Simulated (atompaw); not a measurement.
**Before and after: PAW (atompaw) potential for Ac**

```
Element                 : actinium (Ac)
Generator               : atompaw 4.2.0.5
Type                    : PAW
Functional              : LDA (PW92)
Relativity              : scalar-relativistic
Frozen core             : [Xe] 4f14 5d10 6s2
Valence charge          : 9
Reference configuration : 6p6 6d1.5 7s1.5 7p0
Partial waves           : 7s (bound): rc 3.00 bohr; 7s channel at 0.1 Ry: rc 3.00 bohr; 6p (bound): rc 2.60 bohr; 7p (bound, empty): rc 2.90 bohr; 6d (bound): rc 3.00 bohr; 6d channel at 0.95 Ry: rc 3.00 bohr; 5f channel at -0.15 Ry: rc 3.00 bohr; 5f channel at 2.2 Ry: rc 3.00 bohr
Local potential         : bessel scheme, radius 2.15 bohr
Core correction         : smooth core density matched at 2.70 bohr
Augmentation charge     : sinc compensation charge, radius 2.95 bohr; PAW radius 3.00 bohr; waves and projectors: custom polynom vanderbiltortho
```

All-electron outer shells of the reference configuration (LDA (PW92), scalar-relativistic, ld1.x):

```csv
shell,level (eV),outermost node (bohr),outermost maximum (bohr)
5d,-79.75,0.45,0.86
6s,-40.41,0.83,1.45
6p,-19.87,0.95,1.75
7s,-3.94,1.90,3.76
6d,-2.16,1.17,2.68
7p,-1.19,2.41,5.33
```

Change: local potential bessel scheme, radius 2.60 bohr.

Cutoffs: the cutoffs (Ry, on a coarse ladder) from which the occupation-weighted sum of valence levels, in a spherical-Bessel basis at the reference potential, stays within 10 and 1 mRy of its value at 400 Ry; they do not see the model core or the augmentation charge, which bear on the density cutoff.

**Question.** What does the change do?

**Answer.** The potential gets neither clearly harder nor softer (10 Ry and 18 Ry → 10 Ry and 18 Ry); both files keep a bound ghost (s); the range in which the p phases agree widens (upper end 1.4 → at the end of the scan).

```tsv
quantity	base	changed
cutoff, loose	10 Ry	10 Ry
cutoff, tight	18 Ry	18 Ry
bound ghosts	s	s
s: phases at 3.01 bohr within 0.05 rad from the reference energy up to (Ry; the scan ends near 5)	4.2	4.0
p: phases at 3.01 bohr within 0.05 rad from the reference energy up to (Ry; the scan ends near 5)	1.4	to the end of the scan
d: phases at 3.01 bohr within 0.05 rad from the reference energy up to (Ry; the scan ends near 5)	3.6	3.7
f: phases at 3.01 bohr within 0.05 rad from the reference energy up to (Ry; the scan ends near 5)	5.0	to the end of the scan
lowest overlap eigenvalue by channel	s 0.63, p 0.83, d 0.98, f 0.94	s 0.62, p 0.80, d 0.98, f 0.94
```

 A true bound ghost makes a file unfit for plane-wave use even where its test errors are small: the radial tests pick states by their node count and pass the ghost by. The cutoffs see the waves, projectors and local potential, not the compensation charge or the core.

Timing: of two timed runs behind this, the shorter needed 8.8 s of wall time and the longer 8.9 s, on one thread (processor not recorded).
